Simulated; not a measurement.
Te, configuration [Kr] 4d10 5s1 5p4 6p1 (not the ground configuration).

Method: scalar-relativistic Kohn-Sham, OLYP, spin-polarised, spherical densities, point nucleus; open shells are filled with parallel spins first (spin-orbit coupling, left out, can overturn this in heavy ions); computed with a radial shooting solver on a logarithmic mesh with Libxc functionals.

Energy parts (hartree):
| part | energy |
|---|---|
| total | -6796.55661 |
| kinetic | 7121.25907 |
| electron-nucleus | -16428.63662 |
| Hartree | 2688.93318 |
| exchange-correlation | -178.11224 |

Orbitals (lengths in bohr, moments of r in powers of bohr; r(max) is where P^2 peaks; r(90%) holds 90 % of the orbital's charge):
orbital,occ.,eigenvalue (hartree),r(max),r(90%),<r>
1s up,1,-1162.501,0.01794,0.0500,0.02781
1s down,1,-1162.496,0.01794,0.0500,0.02781
2s up,1,-178.6307,0.1014,0.185,0.1198
2s down,1,-178.6284,0.1014,0.185,0.1198
2p up,3,-160.4051,0.08123,0.170,0.1048
2p down,3,-160.4016,0.08123,0.170,0.1048
3s up,1,-35.77324,0.2926,0.473,0.3220
3s down,1,-35.76937,0.2926,0.473,0.3220
3p up,3,-29.84870,0.2862,0.480,0.3201
3p down,3,-29.84439,0.2862,0.480,0.3200
3d up,5,-20.90285,0.2376,0.466,0.2964
3d down,5,-20.89880,0.2376,0.466,0.2964
4s up,1,-6.30443,0.7005,1.10,0.7640
4s down,1,-6.29818,0.7008,1.10,0.7639
4p up,3,-4.46694,0.7374,1.20,0.8202
4p down,3,-4.46043,0.7378,1.20,0.8192
4d up,5,-1.79180,0.8098,1.49,0.9696
4d down,5,-1.77624,0.8095,1.46,0.9597
5s up,1,-0.79161,1.778,2.90,2.008
5s down,0,-0.68297,1.754,2.97,2.029
5p up,3,-0.42322,2.078,3.52,2.401
5p down,1,-0.32540,2.116,3.87,2.564
6p up,1,-0.04438,7.724,12.1,8.459

The highest occupied level is 6p up at -1.208 eV. The configuration is held as typed, so some empty levels lie below it. Summed over all electrons, <r^2> = 130.6 bohr^2, which gives a Langevin (diamagnetic) susceptibility term of -103 x 10^-6 cm^3/mol.

The run behind this took 0.29 s of wall time on one thread (processor not recorded).
